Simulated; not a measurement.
SnCl(OMe)3 (C3H9ClO3Sn), 17 atoms. Hardware: 4 threads of Intel Xeon on a shared host.

In the def2 sets Sn takes a core potential; there is no spin–orbit coupling. Correlated methods freeze 15 core orbitals; core or outer-core shells of Sn are correlated, in sets that lack core-valence functions.

(1) How many basis functions does each of these runs have, and roughly what does it cost? LDA (SPW92)/def2-SVP, charge -1 doublet at the geometry of the charge 0 singlet, energy, from earlier orbitals; PBE0-D4/def2-SVP, charge -1 doublet at the geometry of the charge 0 singlet, energy; LDA (SPW92)/def2-TZVP, charge 0 singlet, energy and forces, from earlier orbitals; PBE-D4/def2-TZVPD, charge 0 singlet, energy, from earlier orbitals; PBE-D4/def2-TZVP, charge 0 triplet at the geometry of the charge 0 singlet, energy, from earlier orbitals; r2SCAN-D4/def2-TZVP, charge 0 singlet, energy, from earlier orbitals; PBE0-D4/def2-TZVPD, charge 0 singlet, energy, from earlier orbitals; PBE0-D4/def2-SVP, charge 0 singlet, energy, from earlier orbitals; PBE0-D4/def2-TZVP, charge 0 singlet, energy, from earlier orbitals; LDA (SPW92)/def2-TZVPD, charge 0 singlet, energy, from earlier orbitals; MP2/def2-TZVP, charge 0 singlet, energy, from earlier orbitals; PBE-D4/def2-SVP, charge 0 singlet, energy, from earlier orbitals.

Answers

(1) Other jobs shared the machine, so times can vary by a factor of up to 3. A dash marks memory too small to be measured apart from the calling script's.

```json
{"run": "LDA (SPW92)/def2-SVP, charge -1 doublet at the geometry of the charge 0 singlet, energy, from earlier orbitals", "functions": "173", "fitting or Cholesky vectors": "1911", "wall time": "3.5 s", "peak host memory (GiB)": "–"}
{"run": "PBE-D4/def2-SVP, charge 0 singlet, energy, from earlier orbitals", "functions": "173", "fitting or Cholesky vectors": "1911", "wall time": "3.7 s", "peak host memory (GiB)": "–"}
{"run": "PBE0-D4/def2-SVP, charge 0 singlet, energy, from earlier orbitals", "functions": "173", "fitting or Cholesky vectors": "1796", "wall time": "7 s", "peak host memory (GiB)": "–"}
{"run": "LDA (SPW92)/def2-TZVP, charge 0 singlet, energy and forces, from earlier orbitals", "functions": "327", "fitting or Cholesky vectors": "2033", "wall time": "7.5 s", "peak host memory (GiB)": "0.58"}
{"run": "LDA (SPW92)/def2-TZVPD, charge 0 singlet, energy, from earlier orbitals", "functions": "414", "fitting or Cholesky vectors": "2217", "wall time": "10 s", "peak host memory (GiB)": "0.97"}
{"run": "PBE0-D4/def2-SVP, charge -1 doublet at the geometry of the charge 0 singlet, energy", "functions": "173", "fitting or Cholesky vectors": "1796", "wall time": "11 s", "peak host memory (GiB)": "0.91"}
{"run": "r2SCAN-D4/def2-TZVP, charge 0 singlet, energy, from earlier orbitals", "functions": "327", "fitting or Cholesky vectors": "2033", "wall time": "15 s", "peak host memory (GiB)": "0.63"}
{"run": "PBE-D4/def2-TZVPD, charge 0 singlet, energy, from earlier orbitals", "functions": "414", "fitting or Cholesky vectors": "2217", "wall time": "15 s", "peak host memory (GiB)": "0.98"}
{"run": "PBE0-D4/def2-TZVP, charge 0 singlet, energy, from earlier orbitals", "functions": "327", "fitting or Cholesky vectors": "2118", "wall time": "16 s", "peak host memory (GiB)": "1.4"}
{"run": "PBE-D4/def2-TZVP, charge 0 triplet at the geometry of the charge 0 singlet, energy, from earlier orbitals", "functions": "327", "fitting or Cholesky vectors": "2033", "wall time": "17 s", "peak host memory (GiB)": "0.68"}
{"run": "MP2/def2-TZVP, charge 0 singlet, energy, from earlier orbitals", "functions": "327", "fitting or Cholesky vectors": "2344", "wall time": "22 s", "peak host memory (GiB)": "1.2"}
{"run": "PBE0-D4/def2-TZVPD, charge 0 singlet, energy, from earlier orbitals", "functions": "414", "fitting or Cholesky vectors": "2329", "wall time": "26 s", "peak host memory (GiB)": "1.9"}
```
